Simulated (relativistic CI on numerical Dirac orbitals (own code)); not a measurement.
## Og⁸⁹⁺: q coefficients and field-shift factors

These numbers are calculated, not measured: Dirac-Coulomb-Breit CI, separate exchange-only KLI orbitals for each configuration, derivatives by finite differences, unscaled Slater integrals, QED left out (own radial code, finite nucleus).

Configurations in the expansion (outside the closed core [Ar]): 3d10 4s, 3d10 4p, 3d10 4d, 3d10 4f, 3d10 5s, 3d10 5p, 3d9 4s2, 3d10 5d. Levels of other configurations are missing.

With x = (α/α₀)² − 1 an excitation energy changes as ω = ω₀ + qx; K = 2q/ω₀ is the relative enhancement. Terms are leading LS components, so labels can repeat. The field-shift factor is F = δν/δ⟨r²⟩ for the transition from the lowest level.

Lowest level 3d10 4s 2S_1/2.

```tsv
Level	ω₀ (cm⁻¹)	q (cm⁻¹)	F (GHz/fm²)
3d10 4p 2P°_1/2	1815927	-334300	-161000
3d10 4p 2P°_3/2	12710870	2.055e+07	-224000
3d10 4d 2D_3/2	15225950	2.085e+07	-223000
3d10 4d 2D_5/2	17058041	2.286e+07	-223000
3d10 4f 2F°_5/2	19547036	2.276e+07	-221000
3d10 4f 2F°_7/2	20143684	2.334e+07	-221000
3d10 5s 2S_1/2	31140830	1.232e+07	-118000
3d10 5p 2P°_1/2	32027549	1.212e+07	-191000
3d9 4s2 2D_5/2	33878060	-2.428e+07	232000
3d10 5p 2P°_3/2	37219112	2.181e+07	-221000
3d10 5d 2D_3/2	38444363	1.566e+07	-221000
3d9 4s2 2D_3/2	38733542	-1.292e+07	235000
3d10 5d 2D_5/2	39354386	2.295e+07	-221000
```

At this charge energies of transitions that change n are usually good to better than 1 %, and those within a shell (Δn = 0) to a few per cent.

(1) Which transition from the lowest level has the largest |K|?

Results:

(1) 3d10 4p 2P°_3/2 at 12710870 cm⁻¹, K = 3.23.
